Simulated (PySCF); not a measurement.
Record of a relaxation.

Compound: C2H9NSeSi.
Atom-mapped SMILES: `[CH3:1][N:2]([CH3:3])[SiH2:4][SeH:5]` (hydrogens: H6, H7, H8 on C1; H9, H10, H11 on C3; H12, H13 on Si4; H14 on Se5)

Method: PySCF, PBE0-D3(BJ)/def2-SVP geometry optimisation, gas phase; density fitting, grid level 1; the optimiser is geomeTRIC in internal coordinates, started from a GFN2-xTB structure with every atom displaced at random (about 0.01 Å). 9 of its 17 geometries are shown. The frame can shift and turn from step to step; on so coarse a grid that alone can change the energy by a few meV, and forces under 0.02 eV/Å are noise.

Step 0: E = -76910.3959 eV, largest atomic force 2.082 eV/Å
```
atom  x, y, z in Å  |  force x, y, z in eV/Å
C1     -1.462   -0.970    0.372   -0.749   1.939  -0.112
N2     -0.362   -0.057    0.471    0.509   0.434  -0.116
C3     -0.771    1.326    0.594    1.243  -0.790   1.060
Si4     1.207   -0.575   -0.078   -0.811   0.813   0.428
Se5     2.666    1.036    0.525   -0.901   1.321   0.544
H6     -2.141   -0.814    1.231    0.000  -0.309   0.038
H7     -2.058   -0.750   -0.538   -0.135  -0.270  -0.038
H8     -1.119   -1.968    0.332    0.382  -1.678   0.040
H9     -1.326    1.673   -0.248   -0.801   0.514  -1.124
H10    -1.374    1.451    1.504   -0.208   0.098   0.110
H11     0.121    1.959    0.714   -0.098   0.150  -0.037
H12     1.343   -0.763   -1.518    0.043  -0.254  -0.780
H13     1.467   -1.802    0.630    0.319  -1.042   0.319
H14     3.802    0.238    0.282    1.208  -0.928  -0.331
```

Step 2: E = -76910.6212 eV, largest atomic force 0.251 eV/Å
```
atom  x, y, z in Å  |  force x, y, z in eV/Å
C1     -1.515   -0.710    0.291   -0.073   0.055   0.004
N2     -0.404    0.207    0.357    0.200  -0.135   0.066
C3     -0.748    1.598    0.471   -0.213   0.034  -0.107
Si4     1.175   -0.399   -0.003   -0.001  -0.005  -0.057
Se5     2.660    1.171    0.753    0.043  -0.045   0.017
H6     -2.166   -0.616    1.181   -0.008   0.011  -0.005
H7     -2.147   -0.547   -0.604   -0.012  -0.001   0.010
H8     -1.162   -1.756    0.257    0.004   0.079   0.014
H9     -1.316    1.969   -0.409    0.037  -0.016   0.054
H10    -1.375    1.780    1.364    0.017  -0.009   0.005
H11     0.148    2.230    0.566    0.004  -0.032   0.000
H12     1.422   -0.660   -1.462    0.053   0.034   0.013
H13     1.378   -1.707    0.692   -0.039   0.011   0.022
H14     3.807    0.304    0.440   -0.012   0.020  -0.037
```

Step 4: E = -76910.6338 eV, largest atomic force 0.115 eV/Å
```
atom  x, y, z in Å  |  force x, y, z in eV/Å
C1     -1.522   -0.692    0.310   -0.013   0.028   0.027
N2     -0.393    0.203    0.366   -0.049   0.013   0.024
C3     -0.754    1.593    0.463    0.083   0.006   0.010
Si4     1.182   -0.404   -0.006   -0.011  -0.016   0.008
Se5     2.693    1.120    0.790   -0.065   0.060   0.073
H6     -2.171   -0.572    1.199    0.005   0.008  -0.009
H7     -2.153   -0.525   -0.586    0.007   0.000   0.009
H8     -1.190   -1.740    0.289    0.014  -0.058   0.005
H9     -1.331    1.945   -0.413   -0.034   0.012  -0.044
H10    -1.372    1.777    1.362    0.001   0.000  -0.002
H11     0.139    2.232    0.542   -0.003   0.001  -0.004
H12     1.463   -0.626   -1.463    0.021   0.008  -0.012
H13     1.347   -1.725    0.672   -0.029  -0.027  -0.011
H14     3.819    0.279    0.371    0.071  -0.035  -0.075
```

Step 6: E = -76910.6559 eV, largest atomic force 0.161 eV/Å
```
atom  x, y, z in Å  |  force x, y, z in eV/Å
C1     -1.538   -0.687    0.357   -0.005   0.051   0.041
N2     -0.399    0.198    0.385    0.097  -0.016  -0.002
C3     -0.723    1.601    0.447   -0.097  -0.052  -0.043
Si4     1.165   -0.424   -0.005    0.034  -0.003  -0.008
Se5     2.698    1.043    0.866    0.099  -0.126  -0.009
H6     -2.184   -0.529    1.241   -0.014  -0.002   0.018
H7     -2.168   -0.537   -0.542   -0.009  -0.011  -0.011
H8     -1.217   -1.741    0.368   -0.004   0.044   0.008
H9     -1.310    1.939   -0.431    0.007   0.000   0.021
H10    -1.320    1.823    1.351   -0.013   0.017  -0.001
H11     0.187    2.217    0.491    0.002  -0.011  -0.012
H12     1.478   -0.564   -1.467    0.015  -0.007   0.008
H13     1.274   -1.786    0.601   -0.021   0.014  -0.015
H14     3.812    0.310    0.231   -0.091   0.102   0.006
```

Step 8: E = -76910.6998 eV, largest atomic force 0.290 eV/Å
```
atom  x, y, z in Å  |  force x, y, z in eV/Å
C1     -1.564   -0.655    0.473    0.076  -0.160   0.032
N2     -0.389    0.180    0.421    0.089   0.047  -0.051
C3     -0.672    1.595    0.411   -0.212   0.007  -0.198
Si4     1.150   -0.472   -0.027    0.010   0.051  -0.034
Se5     2.745    0.849    0.975    0.119  -0.238  -0.109
H6     -2.179   -0.414    1.359   -0.007   0.003   0.026
H7     -2.209   -0.532   -0.419   -0.013  -0.006  -0.009
H8     -1.284   -1.722    0.542   -0.040   0.164  -0.005
H9     -1.298    1.891   -0.460    0.094  -0.040   0.125
H10    -1.223    1.891    1.323    0.020   0.004   0.006
H11     0.256    2.182    0.369    0.025   0.006   0.023
H12     1.506   -0.468   -1.489   -0.022   0.009   0.040
H13     1.141   -1.898    0.420    0.025   0.046   0.038
H14     3.776    0.436   -0.005   -0.164   0.108   0.117
```

Step 10: E = -76910.7250 eV, largest atomic force 0.344 eV/Å
```
atom  x, y, z in Å  |  force x, y, z in eV/Å
C1     -1.576   -0.580    0.673    0.090  -0.330   0.037
N2     -0.364    0.162    0.441   -0.156   0.160  -0.118
C3     -0.594    1.582    0.340   -0.028   0.089  -0.165
Si4     1.109   -0.553   -0.122   -0.090   0.078  -0.012
Se5     2.844    0.416    1.028   -0.085  -0.077   0.116
H6     -2.092   -0.219    1.582    0.026   0.001  -0.011
H7     -2.295   -0.503   -0.169    0.010   0.025   0.021
H8     -1.351   -1.650    0.821   -0.047   0.063  -0.009
H9     -1.287    1.835   -0.494    0.127  -0.036   0.087
H10    -1.048    1.988    1.265    0.056  -0.052   0.022
H11     0.353    2.114    0.171    0.024   0.058   0.029
H12     1.469   -0.345   -1.565   -0.061   0.040   0.023
H13     0.937   -2.017    0.099    0.075  -0.014   0.109
H14     3.650    0.632   -0.176    0.057  -0.007  -0.129
```

Step 12: E = -76910.7411 eV, largest atomic force 0.068 eV/Å
```
atom  x, y, z in Å  |  force x, y, z in eV/Å
C1     -1.572   -0.602    0.652   -0.011   0.030   0.029
N2     -0.381    0.178    0.427   -0.003  -0.010  -0.067
C3     -0.602    1.601    0.349    0.017   0.003   0.042
Si4     1.098   -0.534   -0.111   -0.013  -0.016   0.003
Se5     2.843    0.456    0.996    0.007   0.004   0.029
H6     -2.092   -0.267    1.569    0.004  -0.002   0.005
H7     -2.297   -0.525   -0.183   -0.001   0.006   0.010
H8     -1.323   -1.664    0.782    0.008  -0.025  -0.002
H9     -1.263    1.880   -0.494   -0.014   0.006  -0.022
H10    -1.069    1.979    1.277   -0.007  -0.002  -0.003
H11     0.354    2.133    0.226    0.000  -0.004   0.005
H12     1.428   -0.363   -1.564   -0.002   0.002  -0.007
H13     0.978   -1.989    0.192    0.002   0.001   0.011
H14     3.651    0.580   -0.223    0.012   0.007  -0.032
```

Step 14: E = -76910.7425 eV, largest atomic force 0.074 eV/Å
```
atom  x, y, z in Å  |  force x, y, z in eV/Å
C1     -1.565   -0.590    0.713   -0.008   0.043   0.008
N2     -0.382    0.177    0.410   -0.021  -0.013  -0.003
C3     -0.590    1.602    0.342    0.057  -0.007   0.047
Si4     1.080   -0.551   -0.147    0.006  -0.011   0.026
Se5     2.874    0.404    0.917   -0.004   0.033   0.009
H6     -2.021   -0.250    1.662    0.005  -0.006   0.004
H7     -2.340   -0.504   -0.074    0.001   0.000   0.005
H8     -1.319   -1.655    0.824    0.006  -0.031   0.000
H9     -1.249    1.896   -0.496   -0.025   0.011  -0.024
H10    -1.048    1.977    1.276   -0.009   0.002  -0.004
H11     0.373    2.124    0.224   -0.010   0.000  -0.013
H12     1.374   -0.387   -1.607    0.014  -0.014  -0.004
H13     0.963   -1.999    0.187   -0.020  -0.010  -0.026
H14     3.607    0.620   -0.338    0.008   0.003  -0.024
```

Step 16: E = -76910.7426 eV, largest atomic force 0.021 eV/Å
```
atom  x, y, z in Å  |  force x, y, z in eV/Å
C1     -1.554   -0.582    0.766    0.001  -0.003  -0.010
N2     -0.382    0.173    0.402   -0.004   0.006   0.015
C3     -0.579    1.600    0.341    0.004  -0.005  -0.006
Si4     1.067   -0.567   -0.172    0.010   0.008   0.017
Se5     2.887    0.402    0.839   -0.013   0.008  -0.004
H6     -1.954   -0.247    1.741    0.002  -0.002   0.003
H7     -2.371   -0.481    0.024   -0.001   0.000   0.002
H8     -1.315   -1.653    0.853   -0.002   0.000   0.002
H9     -1.252    1.901   -0.487   -0.003  -0.002   0.005
H10    -1.023    1.976    1.281    0.008   0.003   0.003
H11     0.384    2.115    0.207   -0.001   0.002  -0.008
H12     1.341   -0.425   -1.639   -0.003  -0.006  -0.002
H13     0.948   -2.011    0.180   -0.001  -0.005  -0.013
H14     3.559    0.664   -0.441    0.003  -0.006  -0.006
```

**Question.** Summarise the path.

**Answer.** The energy falls by 0.3467 eV from step 0 to step 16; nine tenths of that is first reached at step 9. It falls at every step. The largest force goes from 2.082 to 0.021 eV/Å. Among the bonds Se5–H14 changes most, from 1.410 to 1.470 Å; the atoms move by 0.427 Å rms after alignment.

**Question.** Follow the three bonds and two angles with the largest change from start to end.

**Answer.** 
| step | E above end (eV) | largest force (eV/Å) | Se5–H14 (Å) | Si4–H13 (Å) | C1–H8 (Å) | C1–N2–Si4 (°) | H6–C1–H8 (°) |
| --- | --- | --- | --- | --- | --- | --- | --- |
| 0 | 0.3467 | 2.082 | 1.410 | 1.440 | 1.055 | 118.7 | 111.2 |
| 1 | 0.1470 | 0.717 | 1.504 | 1.502 | 1.113 | 119.1 | 107.1 |
| 2 | 0.1214 | 0.251 | 1.472 | 1.496 | 1.104 | 118.1 | 107.1 |
| 3 | 0.1199 | 0.346 | 1.458 | 1.493 | 1.098 | 119.7 | 107.2 |
| 4 | 0.1088 | 0.115 | 1.467 | 1.494 | 1.100 | 119.2 | 107.2 |
| 5 | 0.0994 | 0.071 | 1.473 | 1.495 | 1.101 | 119.1 | 107.3 |
| 6 | 0.0867 | 0.161 | 1.477 | 1.495 | 1.102 | 119.3 | 107.4 |
| 7 | 0.0680 | 0.255 | 1.481 | 1.495 | 1.104 | 119.9 | 107.5 |
| 8 | 0.0428 | 0.290 | 1.481 | 1.495 | 1.106 | 121.0 | 107.6 |
| 9 | 0.0214 | 0.333 | 1.483 | 1.494 | 1.105 | 121.6 | 107.7 |
| 10 | 0.0176 | 0.344 | 1.464 | 1.490 | 1.103 | 123.7 | 107.5 |
| 11 | 0.0044 | 0.115 | 1.469 | 1.491 | 1.101 | 122.5 | 107.5 |
| 12 | 0.0015 | 0.068 | 1.469 | 1.491 | 1.099 | 122.2 | 107.6 |
| 13 | 0.0006 | 0.075 | 1.469 | 1.491 | 1.099 | 122.3 | 107.6 |
| 14 | 0.0001 | 0.074 | 1.469 | 1.491 | 1.099 | 122.6 | 107.6 |
| 15 | 0.0001 | 0.041 | 1.469 | 1.491 | 1.100 | 122.8 | 107.7 |
| 16 | 0.0000 | 0.021 | 1.470 | 1.491 | 1.100 | 122.8 | 107.7 |

The cost below is that of the whole optimisation. On Intel Xeon Platinum 8259CL at 2.50 GHz, one thread, shared host with 48 logical CPUs at a one-minute load of 27, this took 3.2 min wall and 0.60 GiB of memory at its peak.
